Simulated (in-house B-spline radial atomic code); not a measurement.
Whole-atom quantities along the 25-electron series, configuration [Ar] 3d7. Computed with an all-electron radial atomic-structure program (B-spline basis): non-relativistic Hartree-Fock, average of the configuration, point nuclei.

For ions that NIST doesn't list, the configuration is carried over from the isoelectronic series.

This level leaves out relativity, spin-orbit splitting included, which matters for heavy ions.

```csv
ion,Z,E/Z² (Eh),Σ<r²> (bohr²),n(0)/Z³ (bohr⁻³),Lamb diamagnetic shielding (ppm),repulsion over attraction
Es74+,99,-2.5343,0.34618,0.7198,9405.75,0.053016
Fm75+,100,-2.5372,0.33837,0.71999,9506.34,0.052512
Md76+,101,-2.5399,0.33081,0.72018,9606.94,0.052017
No77+,102,-2.5427,0.32351,0.72036,9707.53,0.051532
Lr78+,103,?,?,?,?,?
Rf79+,104,-2.548,0.30962,0.72071,9908.71,0.050588
Db80+,105,?,?,?,?,?
Sg81+,106,-2.5531,0.29661,0.72105,10109.9,0.049677
Bh82+,107,-2.5556,0.2904,0.72121,10210.5,0.049234
Hs83+,108,-2.5581,0.2844,0.72137,10311.1,0.048799
Mt84+,109,?,?,?,?,?
Ds85+,110,-2.5629,0.27293,0.72169,10512.3,0.047951
Rg86+,111,-2.5652,0.26745,0.72184,10612.9,0.047538
Cn87+,112,-2.5675,0.26214,0.72199,10713.4,0.047131
Fl89+,114,-2.5719,0.25198,0.72229,10914.6,0.046339
Mc90+,115,-2.5741,0.24712,0.72243,11015.2,0.045953
Lv91+,116,-2.5762,0.2424,0.72257,11115.8,0.045573
Ts92+,117,-2.5783,0.23781,0.72271,11216.4,0.0452
Og93+,118,-2.5804,0.23336,0.72285,11317,0.044832
```

(1) Fill in the row of Lr78+.

(2) Fill in the row of Db80+.

(3) Fill in the row of Mt84+.

(4) With what power of Z does the column «Σ<r²> (bohr²)» change over this range?

Results:

(1) E/Z² (Eh): -2.5454; Σ<r²> (bohr²): 0.31645; n(0)/Z³ (bohr⁻³): 0.72053; Lamb diamagnetic shielding (ppm): 9808.12; repulsion over attraction: 0.051056.

(2) E/Z² (Eh): -2.5506; Σ<r²> (bohr²): 0.30301; n(0)/Z³ (bohr⁻³): 0.72088; Lamb diamagnetic shielding (ppm): 10009.3; repulsion over attraction: 0.050129.

(3) E/Z² (Eh): -2.5605; Σ<r²> (bohr²): 0.27857; n(0)/Z³ (bohr⁻³): 0.72153; Lamb diamagnetic shielding (ppm): 10411.7; repulsion over attraction: 0.048371.

(4) A fit of the logarithm of its size against log Z from Z = 99 to 118 has slope -2.25. Unscreened non-relativistic hydrogenic orbitals would give -2.

Time and hardware: 19 timed runs behind this took 0.03 to 0.05 s of wall time each (median 0.05 s), on one thread (processor not recorded).
